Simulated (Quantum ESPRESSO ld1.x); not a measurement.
The nobelium ion No+, 101 electrons, occupied as [Rn] 5f14 7p1 (not the ground configuration). Method: scalar-relativistic Kohn-Sham, LDA (Slater exchange, Perdew-Zunger correlation), spin-polarised, spherical densities, point nucleus; open shells are filled with parallel spins first; computed with ld1.x of Quantum ESPRESSO 7.5.

Radial electron density D(r) = 4 pi r^2 rho(r):

```
   r/bohr * D(r) (the largest magnitude, 207, reaches the edge; | marks zero)
 0.001557 |                *
 0.001827 |                   *
 0.002161 |                      *
 0.002536 |                         *
 0.003001 |                             *
 0.003521 |                                *
 0.004165 |                                   *
 0.004888 |                                      *
 0.005782 |                                       *
 0.006785 |                                        *
 0.008027 |                                       *
  0.00942 |                                      *
  0.01114 |                                    *
  0.01308 |                                  *
  0.01547 |                                  *
   0.0183 |                                    *
  0.02147 |                                        *
   0.0254 |                                              *
  0.02981 |                                                   *
  0.03526 |                                                      *
  0.04138 |                                                     *
  0.04895 |                                                *
  0.05744 |                                            *
  0.06795 |                                           *
  0.07974 |                                               *
  0.09433 |                                                    *
   0.1107 |                                                    *
   0.1309 |                                              *
   0.1537 |                                     *
   0.1818 |                                  *
   0.2133 |                                     *
   0.2523 |                                        *
   0.2961 |                                   *
   0.3503 |                        *
   0.4111 |                *
   0.4863 |              *
   0.5752 |              *
    0.675 |             *
   0.7985 |          *
   0.9371 |       *
    1.109 |     *
    1.301 |   *
    1.539 |  *
    1.806 | *
    2.136 |*
    2.507 *
    2.965 *
     3.48 *
    4.117 *
    4.831 *
    5.715 *
    6.706 *
    7.933 *
    9.309 *
    11.01 *
    12.92 *
```

D(r) has 5 maxima, at r = 0.00679, 0.0361, 0.103, 0.246, 0.562 bohr, and minima at 0.0145, 0.0643, 0.179, 0.502 bohr, inside which lie 1.80, 10.71, 30.31, 63.50 electrons.

Time and hardware: the calculation behind this needed 3.1 s of wall time on one thread (processor not recorded).
